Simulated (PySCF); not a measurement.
From one molecule to another.

First species: C6H9N3O.
InChI=1S/C6H9N3O/c1-3-9-6(5(2)10)4-7-8-9/h4H,3H2,1-2H3

Second species: C4H8O.
SMILES with atom numbers: `[CH3:1][CH:2]([CH3:3])[CH:4]=[O:5]` (hydrogens: H6, H7, H8 on C1; H9 on C2; H10, H11, H12 on C3; H13 on C4)

Levels: PBE0/pcSseg-1 for dipole moment, HOMO energy, LUMO energy and HOMO–LUMO gap; GFN2-xTB for rotational constant A and rotational constant C. Geometries: GFN2-xTB. Each structure is a single optimised conformer of the isolated species, non-relativistic unless stated. Electronic properties by PySCF.

The conformers computed, where there is a choice (atom-mapped SMILES and torsion angles):
- `[CH3:1][CH2:2][n:3]1[n:4][n:5][cH:6][c:7]1[C:8]([CH3:9])=[O:10]`: C1–C2–N3–N4 96°, C6–C7–C8–C9 2°
- `[CH3:1][CH:2]([CH3:3])[CH:4]=[O:5]`: C1–C2–C4–O5 122°

(1) Which of the two has the higher HOMO energy, and by how much?

(2) Which has the higher rotational constant A?

(3) Which of the two has the higher dipole moment, and by how much?

(4) Which of the two has the higher LUMO energy, and by how much?

(5) Which of the two has the higher HOMO–LUMO gap, and by how much?

(6) Which has the higher rotational constant C?

Answers

(1) The second: -7.28 eV against -7.87 eV, a difference of 0.59 eV.

(2) The second: 7.804 GHz against 1.755 GHz, a difference of 6.049 GHz.

(3) The second: 2.90 D against 2.39 D, a difference of 0.51 D.

(4) The second: -0.56 eV against -1.91 eV, a difference of 1.35 eV.

(5) The second: 6.72 eV against 5.96 eV, a difference of 0.76 eV.

(6) The second: 2.844 GHz against 0.841 GHz, a difference of 2.003 GHz.

On the first: The dipole matches unit charges of opposite sign 0.50 Å apart (1 e·Å = 4.8032 D).

On the second: The dipole matches unit charges of opposite sign 0.60 Å apart (1 e·Å = 4.8032 D).

Of two timed runs behind this (PBE0/pcSseg-1 NMR shielding; inputs of 13 to 19 atoms), the shorter took 13 s of wall time and the longer 41 s, on one thread of Arm Neoverse V1 (where recorded). Some hosts were shared with other jobs.
